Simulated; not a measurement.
Two isomers of C2H10SiSn: A = `C[CH]([SiH3])[SnH3]`, B = `[CH3][SnH]([CH3])[SiH3]`.

Computed with an electronic-structure code on PBE0-D4/def2-TZVP structures; ΔE is electronic, products minus reactants. CCSD(T)/CBS adds triple-zeta CCSD(T) − MP2 to the extrapolated MP2 energy (def2 sets, frozen cores). DFT in def2-TZVPP. B3LYP here is the variant with VWN-RPA as its local correlation; programs differ in this. Elements past krypton have def2 core potentials. For Sn outer-core shells are correlated without core-valence functions, which leaves a few kJ/mol of doubt a bond.

A:

Z-matrix (Å, degrees):
```
C
C 1 1.531
H 1 1.095 2 111.4
H 1 1.094 2 112.2 3 -120.2
H 1 1.094 2 111.5 3 119.4
Si 2 1.869 1 112.5 3 -58.3
Sn 2 2.160 1 110.8 3 176.8
H 2 1.096 1 110.1 3 61.5
H 6 1.490 2 110.0 1 -62.4
H 6 1.491 2 111.0 1 57.0
H 6 1.489 2 110.7 1 177.7
H 7 1.708 2 111.1 1 -172.9
H 7 1.709 2 109.4 1 66.0
H 7 1.711 2 108.1 1 -52.6
```

B:

```xyz
14

C    -1.0057    1.6368   -0.8518
Sn    0.2972    0.4186    0.3440
C     1.8635   -0.3542   -0.9054
Si   -1.0140   -1.4993    1.4375
H    -1.4655    1.0328   -1.6345
H    -0.4341    2.4415   -1.3157
H    -1.7915    2.0723   -0.2345
H     1.0030    1.4030    1.5618
H     2.4040    0.4710   -1.3706
H     1.4390   -0.9845   -1.6874
H     2.5629   -0.9464   -0.3154
H    -0.1221   -2.3514    2.2708
H    -1.6332   -2.3641    0.3949
H    -2.1034   -0.9760    2.3066
```

Q: Which is lower in electronic energy at CCSD(T)/CBS, and by how much? (An estimate is asked.)

A: Computed: B, by 69.4 kJ/mol.

Q: Give E(B) − E(A) in kJ/mol with B3LYP, HF/def2-TZVPP, CCSD/def2-TZVPP, MP2/def2-TZVPP, PBE-D4, r2SCAN-D4, B2PLYP. (Best estimate.)

A: The calculation gave: B3LYP -73.2, HF/def2-TZVPP -61.9, CCSD/def2-TZVPP -63.1, MP2/def2-TZVPP -64.8, PBE-D4 -70.6, r2SCAN-D4 -67.9, B2PLYP -69.2. None reverses the order clearly.

Largest T1 diagnostic: 0.012.

The D4 term adds +7.0 kJ/mol with B3LYP and +3.4 kJ/mol with PBE0; it sums over pairs of atoms, weighted by their polarisabilities, and B3LYP, whose exchange is more repulsive, gets the larger term. From PBE to PBE0 (25 % exact exchange), in def2-TZVPP and without D4, E(B) − E(A) moves by +3.3 kJ/mol.

Wall-clock times of runs on species here (14 atoms): PBE0-D4/def2-TZVPP single point (2 runs), 1.8 to 3 s each; r2SCAN-D4/def2-TZVPP single point (2 runs), 2.2 to 3.3 s each; PBE-D4/def2-TZVPP single point (2 runs), 1.9 to 3.8 s each; CCSD(T)/def2-TZVPP single point (2 runs), 3.9 to 4.2 s each; PBE0-D4/def2-TZVP relaxation (2 runs), 9.6 to 27 s each. They ran on one NVIDIA H100 GPU, with 2 threads of AMD EPYC 7R13. The hosts and some GPUs were shared, so the times are rough. The program was a development build.
